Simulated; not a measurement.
The gallium ion Ga+, configuration [Ar] 3d10 4s2 (the NIST ground configuration). Calculated with a radial shooting solver on a logarithmic mesh with Libxc functionals: scalar-relativistic Kohn-Sham, LDA (Slater exchange, Perdew-Wang correlation), spin-polarised, spherical densities, finite nucleus; Fermi nuclear charge, rms radius 3.9973 fm.

Local quantities along the radius. ELF = 1/(1 + alpha^2) is the electron localisation function; alpha = (tau - tau_W)/tau_unif compares the Pauli kinetic energy density with that of the uniform gas (summed over spins); r v_xc is r times the local exchange-correlation potential of spin up (hartree bohr). tau is taken from the large components.

| r (bohr) | ELF | alpha | r v_xc |
|---|---|---|---|
| 0.002456 | 1.000 | 0.01825 | -0.06633 |
| 0.002814 | 1.000 | 0.01856 | -0.07526 |
| 0.003224 | 1.000 | 0.01899 | -0.08530 |
| 0.003693 | 1.000 | 0.01956 | -0.09656 |
| 0.004265 | 1.000 | 0.02035 | -0.1099 |
| 0.004887 | 1.000 | 0.02131 | -0.1241 |
| 0.005599 | 0.999 | 0.02252 | -0.1398 |
| 0.006414 | 0.999 | 0.02404 | -0.1571 |
| 0.007349 | 0.999 | 0.02595 | -0.1761 |
| 0.008487 | 0.999 | 0.02853 | -0.1982 |
| 0.009723 | 0.999 | 0.03168 | -0.2209 |
| 0.01114 | 0.999 | 0.03574 | -0.2453 |
| 0.01276 | 0.998 | 0.04108 | -0.2713 |
| 0.01474 | 0.998 | 0.04869 | -0.3002 |
| 0.01689 | 0.997 | 0.05857 | -0.3285 |
| 0.01935 | 0.995 | 0.07236 | -0.3573 |
| 0.02217 | 0.992 | 0.09209 | -0.3859 |
| 0.02539 | 0.986 | 0.1211 | -0.4137 |
| 0.02933 | 0.973 | 0.1679 | -0.4412 |
| 0.0336 | 0.947 | 0.2371 | -0.4645 |
| 0.0385 | 0.893 | 0.3457 | -0.4847 |
| 0.0441 | 0.790 | 0.5148 | -0.5014 |
| 0.05093 | 0.620 | 0.7837 | -0.5165 |
| 0.05835 | 0.446 | 1.116 | -0.5303 |
| 0.06686 | 0.327 | 1.434 | -0.5477 |
| 0.0766 | 0.288 | 1.571 | -0.5732 |
| 0.08775 | 0.328 | 1.431 | -0.6102 |
| 0.1013 | 0.449 | 1.107 | -0.6615 |
| 0.1161 | 0.599 | 0.8178 | -0.7167 |
| 0.133 | 0.721 | 0.6223 | -0.7711 |
| 0.1524 | 0.787 | 0.5197 | -0.8172 |
| 0.176 | 0.800 | 0.5001 | -0.8494 |
| 0.2017 | 0.749 | 0.5793 | -0.8601 |
| 0.231 | 0.603 | 0.8111 | -0.8530 |
| 0.2647 | 0.384 | 1.266 | -0.8374 |
| 0.3032 | 0.240 | 1.782 | -0.8326 |
| 0.3502 | 0.240 | 1.779 | -0.8619 |
| 0.4012 | 0.379 | 1.279 | -0.9249 |
| 0.4597 | 0.579 | 0.8520 | -1.003 |
| 0.5267 | 0.714 | 0.6335 | -1.072 |
| 0.6082 | 0.768 | 0.5501 | -1.117 |
| 0.6968 | 0.763 | 0.5572 | -1.125 |
| 0.7983 | 0.712 | 0.6356 | -1.101 |
| 0.9146 | 0.610 | 0.7992 | -1.049 |
| 1.048 | 0.464 | 1.075 | -0.9802 |
| 1.21 | 0.312 | 1.483 | -0.9038 |
| 1.387 | 0.226 | 1.849 | -0.8406 |
| 1.588 | 0.208 | 1.948 | -0.7931 |
| 1.82 | 0.256 | 1.705 | -0.7587 |
| 2.102 | 0.375 | 1.290 | -0.7267 |
| 2.408 | 0.526 | 0.9499 | -0.6900 |
| 2.759 | 0.661 | 0.7164 | -0.6403 |
| 3.161 | 0.752 | 0.5744 | -0.5753 |
| 3.621 | 0.800 | 0.4999 | -0.4965 |
| 4.182 | 0.813 | 0.4790 | -0.4033 |
| 4.791 | 0.791 | 0.5136 | -0.3127 |
| 5.489 | 0.723 | 0.6192 | -0.2268 |
| 6.289 | 0.582 | 0.8476 | -0.1523 |
| 7.263 | 0.347 | 1.373 | -0.09037 |

On this mesh the ELF has minima near r = 0.077, 0.30, 1.6 bohr, which separate the shells, and maxima near 0.18 (0.80), 0.61 (0.77), 4.2 (0.81).

The calculation behind this needed 0.16 s of wall time on one thread of Arm Neoverse V2. The host was shared with other jobs.
